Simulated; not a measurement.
Values are calculated unless marked as measured or tabulated.
The radium ion Ra22.625+, configuration [Kr] 4d10 4f(5/2: 6, 7/2: 7.375) 5s2 5p4 (fractional occupations, a model configuration). Code: a radial shooting solver on a logarithmic mesh with Libxc functionals. Model: Dirac Kohn-Sham, PBE, spin-unpolarised, spherical densities, point nucleus; open shells fill j = l - 1/2 first.

Unscreened Slater integrals over Kohn-Sham orbitals (hartree). Large and small components are both included.

integral           value
F0(5p3/2,5p3/2)   1.1843
F2(5p3/2,5p3/2)  0.64001
F0(5p3/2,5p1/2)   1.2267
G2(5p3/2,5p1/2)  0.63548
F0(5p3/2,5s1/2)   1.2419
G1(5p3/2,5s1/2)  0.81251
F0(5p3/2,4f7/2)   1.4476
F2(5p3/2,4f7/2)  0.47176
G2(5p3/2,4f7/2)  0.14615
G4(5p3/2,4f7/2)  0.13620
F0(5p1/2,5p1/2)   1.2773
F0(5p1/2,5s1/2)   1.2951
G1(5p1/2,5s1/2)  0.89735
F0(5p1/2,4f7/2)   1.5395
G4(5p1/2,4f7/2)  0.16769
F0(5s1/2,5s1/2)   1.3142
F0(5s1/2,4f7/2)   1.5733
G3(5s1/2,4f7/2)  0.18990
F0(4f7/2,4f7/2)   2.4071
F2(4f7/2,4f7/2)   1.2438
F4(4f7/2,4f7/2)  0.80365
F6(4f7/2,4f7/2)  0.58534

Run time: the calculation behind this took 0.15 s of wall time on one thread (processor not recorded).
